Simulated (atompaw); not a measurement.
**Pseudopotential generation for Zn: PAW (atompaw), PBE, scalar-relativistic.**

```
Element                 : zinc
Generator               : atompaw 4.2.0.5
Type                    : PAW
Functional              : PBE
Relativity              : scalar-relativistic
Frozen core             : [Ne]
Valence charge          : 20
Reference configuration : 3s2 3p6 3d10 4s2 4p0
Partial waves           : 3s (bound): rc 1.00 bohr; 4s (bound): rc 1.30 bohr; 3p (bound): rc 0.70 bohr; 4p (bound, empty): rc 1.35 bohr; 3d (bound): rc 1.35 bohr; 3d channel at -0.4 Ry: rc 1.35 bohr
Local potential         : bessel scheme, radius 0.95 bohr
Core correction         : smooth core density matched at 0.75 bohr
Augmentation charge     : gaussian compensation charge, radius 1.10 bohr; PAW radius 1.35 bohr; waves and projectors: custom polynom2 7 10 vanderbiltortho
```

All-electron outer shells of the reference configuration (PBE, scalar-relativistic, ld1.x):

```
shell  level (eV)  outermost node (bohr)  outermost maximum (bohr)
   2s    -1158.33                   0.07                      0.19
   2p    -1004.03                      –                      0.15
   3s     -129.23                   0.28                      0.59
   3p      -83.40                   0.25                      0.59
   3d      -10.14                      –                      0.57
   4s       -5.98                   0.85                      2.09
   4p       -1.12                   0.92                      3.08
```

Calculated quality:

```
Lowest eigenvalue of the overlap operator                : 0.69 (s channel)
Overlap eigenvalues printed by atompaw (projector basis) : 0.218, 1.14, 1.18, 2.82e+03, 1.45e+04, 7.79e+04
Share of each valence orbital outside the PAW sphere     : 3s 2 %, 4s 93 %, 3p 3 %, 4p 98 %, 3d 16 %
```

A Bessel basis up to 400 Ry misses an occupied level by 6.05 Ry, so cutoffs and ghosts were not judged.

Generation and tests took about 5 s on one core of a shared server CPU.
